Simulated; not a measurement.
fac-MoBr3(NCMe)3 (C₆H₉Br₃MoN₃). Total charge 0; quartet. Geometry PBE-D4/def2-SVP.

```csv
atom,x (Å),y (Å),z (Å)
Br1,2.394,-2.611,0.874
Br2,-0.012,-3.077,-1.964
Br3,2.794,-0.607,-2.270
C4,-0.931,0.754,-2.467
C5,-1.715,1.529,-3.407
C6,2.103,1.340,1.128
C7,2.746,2.391,1.890
C8,-1.438,-1.769,1.509
C9,-2.462,-2.181,2.447
Mo10,0.961,-1.168,-0.625
N11,-0.276,0.100,-1.748
N12,1.628,0.468,0.505
N13,-0.594,-1.486,0.745
H14,-2.422,0.868,-3.949
H15,-1.048,2.013,-4.150
H16,-2.296,2.318,-2.886
H17,3.430,2.971,1.237
H18,3.341,1.950,2.717
H19,1.998,3.085,2.324
H20,-1.995,-2.616,3.354
H21,-3.113,-2.952,1.984
H22,-3.093,-1.321,2.750
```

In the def2 sets Mo takes a core potential; there is no spin–orbit coupling. Single mean-field runs in def2-TZVP are fitted with def2-universal-jkfit. Another isomer (quartet) lies 0.27 eV lower at PBE0-D4/def2-TZVP; other spin states weren't run for this one.

Problem. Estimate the α-spin orbital energies around the gap (eV) with PBE-D4/def2-TZVP, r2SCAN-D4/def2-TZVP, r2SCANh-D4/def2-TZVP, PBE0-D4/def2-SVP, PBE0-D4/def2-TZVP.

Solution. 
```
orbital  PBE-D4/def2-TZVP  r2SCAN-D4/def2-TZVP  r2SCANh-D4/def2-TZVP  PBE0-D4/def2-SVP  PBE0-D4/def2-TZVP
HOMO−13             -8.95                -9.34                 -9.91            -10.51             -10.52
HOMO−12             -8.85                -9.24                 -9.81            -10.41             -10.42
HOMO−11             -6.85                -7.05                 -7.44             -7.78              -7.92
HOMO−10             -6.81                -7.00                 -7.39             -7.74              -7.86
 HOMO−9             -6.81                -7.00                 -7.39             -7.74              -7.85
 HOMO−8             -6.37                -6.65                 -7.13             -7.52              -7.64
 HOMO−7             -6.36                -6.65                 -7.13             -7.52              -7.64
 HOMO−6             -6.34                -6.62                 -7.09             -7.47              -7.59
 HOMO−5             -5.28                -5.45                 -5.82             -6.09              -6.26
 HOMO−4             -5.28                -5.45                 -5.82             -6.09              -6.26
 HOMO−3             -5.18                -5.34                 -5.71             -5.98              -6.16
 HOMO−2             -4.19                -4.48                 -4.93             -5.24              -5.38
 HOMO−1             -4.12                -4.41                 -4.86             -5.16              -5.31
   HOMO             -4.12                -4.41                 -4.86             -5.16              -5.31
   LUMO             -1.37                -1.26                 -0.92             -0.38              -0.48
 LUMO+1             -1.37                -1.25                 -0.91             -0.37              -0.47
 LUMO+2             -1.16                -1.03                 -0.70             -0.16              -0.28
 LUMO+3             -1.08                -1.01                 -0.68             -0.14              -0.24
 LUMO+4             -0.99                -0.91                 -0.59             -0.03              -0.16
 LUMO+5             -0.99                -0.91                 -0.59             -0.03              -0.16
 β HOMO             -5.03                -5.19                 -5.54             -5.74              -5.95
 β LUMO             -3.03                -2.73                 -2.35             -1.92              -1.99
```

Wall time of the runs with 22 atoms in the input: PBE0-D4/def2-SVP single point, 4 s; PBE0-D4/def2-TZVP single point, 4.3 s; r2SCAN-D4/def2-TZVP single point, 5.5 s; PBE-D4/def2-TZVP single point, 5.5 s; r2SCANh-D4/def2-TZVP single point, 6 s. They ran on one NVIDIA H100 GPU, with 2 threads of AMD EPYC 7R13. Launch command: `dft run in.yaml --threads 2 --pin off --events-out ev --progress --plain --max-ram 22528MiB --backend cuda --devices 0, --max-vram 18GiB`. Each time covers all that its run computed. The hosts and some GPUs were shared with other jobs. The program was a development build.
